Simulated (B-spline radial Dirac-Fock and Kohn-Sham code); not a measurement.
# Binding energies of Ds in different valence configurations

These are calculated numbers from a radial B-spline solver; the model is multi-electron Dirac-Fock with separately optimised hole states, Breit and Lamb-shift corrections added in first order. Correlation energy is missing from these numbers.

Reference: the tabulated ground configuration [Rn] 5f14 6d9 7s1, with 1s 181686.5 eV, 2s 36820.8 eV, 4p1/2 2592.0 eV, 4d5/2 1441.1 eV, 5p3/2 437.9 eV, 6p1/2 90.77 eV, Kα1 155595.8 eV, Kβ1 174633.1 eV, Lα1 20211.2 eV, Lβ2 24649.6 eV.

Shifts from the reference in eV. A negative average energy means that the model, which has no correlation or term splitting, puts that configuration lower.

| configuration | average energy | 1s | 2s | 4p1/2 | 4d5/2 | 5p3/2 | 6p1/2 | Kα1 | Kβ1 | Lα1 | Lβ2 |
| --- | --- | --- | --- | --- | --- | --- | --- | --- | --- | --- | --- |
| [Rn] 5f14 6d9 7p1 | +6.47 | +2.43 | +2.34 | +2.37 | +2.37 | +2.36 | +2.41 | +0.08 | +0.07 | -0.01 | -0.03 |
| [Rn] 5f14 6d8 7s1 7p1 | +4.26 | +4.30 | +4.42 | +4.39 | +4.35 | +4.39 | +4.04 | -0.13 | -0.11 | +0.03 | +0.08 |
| [Rn] 5f14 6d10 | +3.03 | -1.82 | -2.01 | -1.96 | -1.95 | -1.97 | -1.62 | +0.19 | +0.16 | -0.02 | -0.05 |
| [Rn] 5f14 6d8 7s2 | -1.95 | +2.07 | +2.24 | +2.15 | +2.11 | +2.15 | +1.76 | -0.14 | -0.11 | +0.04 | +0.10 |
